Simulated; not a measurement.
Sg3+, 103 electrons, occupied as [Rn] 5f14 6d1 7d2 (not the ground configuration).

Calculated with a radial shooting solver on a logarithmic mesh with Libxc functionals: Dirac Kohn-Sham, HCTH/407, spin-unpolarised, spherical densities, point nucleus; open shells fill j = l - 1/2 first.

Energy parts (eV):
part                       energy
total                 -1111411.09
kinetic                1519902.68
electron-nucleus      -3013274.30
Hartree                 399599.19
exchange-correlation    -17638.66

Orbitals (lengths in bohr, moments of r in powers of bohr):
| orbital | occ. | eigenvalue (eV) | <r^4> |
|---|---|---|---|
| 1s1/2 | 2 | -165939.3 | 8.689e-08 |
| 2s1/2 | 2 | -32887.12 | 0.00001085 |
| 2p1/2 | 2 | -31819.96 | 5.907e-06 |
| 2p3/2 | 4 | -23826.16 | 0.00001508 |
| 3s1/2 | 2 | -8696.133 | 0.0003884 |
| 3p1/2 | 2 | -8218.771 | 0.0003208 |
| 3p3/2 | 4 | -6308.629 | 0.0006315 |
| 3d3/2 | 4 | -5612.350 | 0.0003845 |
| 3d5/2 | 6 | -5264.999 | 0.0004596 |
| 4s1/2 | 2 | -2428.873 | 0.007407 |
| 4p1/2 | 2 | -2206.802 | 0.007293 |
| 4p3/2 | 4 | -1674.140 | 0.01316 |
| 4d3/2 | 4 | -1341.170 | 0.01274 |
| 4d5/2 | 6 | -1250.613 | 0.01478 |
| 4f5/2 | 6 | -811.5734 | 0.01277 |
| 4f7/2 | 8 | -785.5454 | 0.01368 |
| 5s1/2 | 2 | -620.0217 | 0.1134 |
| 5p1/2 | 2 | -525.5417 | 0.1280 |
| 5p3/2 | 4 | -379.9744 | 0.2335 |
| 5d3/2 | 4 | -246.0848 | 0.3325 |
| 5d5/2 | 6 | -224.9879 | 0.3923 |
| 6s1/2 | 2 | -131.0213 | 2.318 |
| 6p1/2 | 2 | -100.2899 | 3.309 |
| 6p3/2 | 4 | -73.7532 | 6.718 |
| 5f5/2 | 6 | -72.2033 | 1.242 |
| 5f7/2 | 8 | -68.4270 | 1.386 |
| 6d3/2 | 1 | -39.2961 | 19.95 |
| 7d3/2 | 2 | -15.9969 | 520.7 |

The highest occupied level is 7d3/2 at -15.997 eV. Summed over all electrons, <r^2> = 79.78 bohr^2, which gives a Langevin (diamagnetic) susceptibility term of -63.2 x 10^-6 cm^3/mol.

Empty levels of this run are not shown, since the potential may be unsettled where no density lies.

Cost: the run behind this took 0.65 s of wall time on one thread (processor not recorded).
